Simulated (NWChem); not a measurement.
CH3NOSi; SMILES N1[SiH2]OC=1

```xyz
7

C     -0.0701    -1.1995     0.0000
N     -1.1563    -0.4872     0.0000
Si     0.0009     0.8801     0.0000
O      1.1216    -0.4992     0.0000
H      0.0138    -2.3071     0.0000
H      0.1111     1.7134     1.2387
H      0.1111     1.7134    -1.2387
```
Atoms are numbered in this order, from 1.

All runs: NWChem. Geometry: optimised at PBE-D3(BJ)/def2-SVP. Atomic charges in e: unrestrained fits to the electrostatic potential beside Mulliken populations; buried atoms are poorly determined by the fit.

Question: What does the run give for B3LYP/def2-SVP? Quantities: ESP C1; Mulliken C1; ESP N2; Mulliken N2; ESP Si3; Mulliken Si3; ESP O4; Mulliken O4; relative RMS misfit of the potential (%).

Answer: 
```yaml
ESP C1: 0.55
Mulliken C1: 0.25
ESP N2: -0.73
Mulliken N2: -0.35
ESP Si3: 1.02
Mulliken Si3: 0.66
ESP O4: -0.56
Mulliken O4: -0.43
relative RMS misfit of the potential (%): 25
```
